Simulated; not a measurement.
Results of a calculation; reference values are marked as such.
All-electron atom: Bk IX in [Hg] 5f6 6p3.

Level of theory: scalar-relativistic Kohn-Sham, LDA (Slater exchange, VWN5 correlation), spin-polarised, spherical densities, finite nucleus; open shells are filled with parallel spins first (spin-orbit coupling, left out, can overturn this in heavy ions); Fermi nuclear charge, rms radius 5.82 fm (estimated from 0.836 A^(1/3) + 0.57 fm) (a radial shooting solver on a logarithmic mesh with Libxc functionals).

Energy parts (hartree):
part                       energy
total                 -32016.8363
kinetic                38493.4578
electron-nucleus      -81459.8575
Hartree                11450.1006
exchange-correlation    -500.5372

Orbitals (lengths in bohr, moments of r in powers of bohr; <r^-3> diverges for s and p1/2):
orbital  occ.  eigenvalue (hartree)  <r^-3>
1s up       1             -4853.863       -
1s down     1             -4853.855       -
2s up       1             -930.0417       -
2s down     1             -930.0355       -
2p up       3             -759.0164   59640
2p down     3             -759.0089   59640
3s up       1             -241.9960       -
3s down     1             -241.9582       -
3p up       3             -195.0985   14770
3p down     3             -195.0590   14770
3d up       5             -157.5206    1561
3d down     5             -157.4878    1561
4s up       1             -66.65935       -
4s down     1             -66.62816       -
4p up       3             -51.36097    3998
4p down     3             -51.33097    3998
4d up       5             -37.07511   389.2
4d down     5             -37.04229   389.2
4f up       7             -22.35092   88.98
4f down     7             -22.30830   89.02
5s up       1             -18.46231       -
5s down     1             -18.34044       -
5p up       3             -13.58059    1015
5p down     3             -13.43259    1025
5d up       5              -8.73703   83.36
5d down     5              -8.56198   84.54
6s up       1              -5.97076       -
6s down     1              -5.74280       -
6p up       3              -4.60153   223.0
6p down     0              -4.38901   216.5
5f up       6              -4.22277   11.59
5f down     0              -4.01471   11.82
6d up       0              -3.21003   16.55
6d down     0              -3.04536   15.16
7s up       0              -2.79184       -
7s down     0              -2.70207       -

The highest occupied level is 5f up at -114.91 eV. The configuration is held as typed, so some empty levels lie below it. Summed over all electrons, <r^2> = 32.65 bohr^2, which gives a Langevin (diamagnetic) susceptibility term of -25.9 x 10^-6 cm^3/mol. The spin density at the nucleus is -91.44 e/bohr^3 (1s -8.03, 2s -2.95, 3s -20.60, 4s 16.03, 5s -84.92, 6s 9.03). Spin moment in Bohr magnetons: 9.

Timing: the run behind this took 0.34 s of wall time on one thread (processor not recorded).
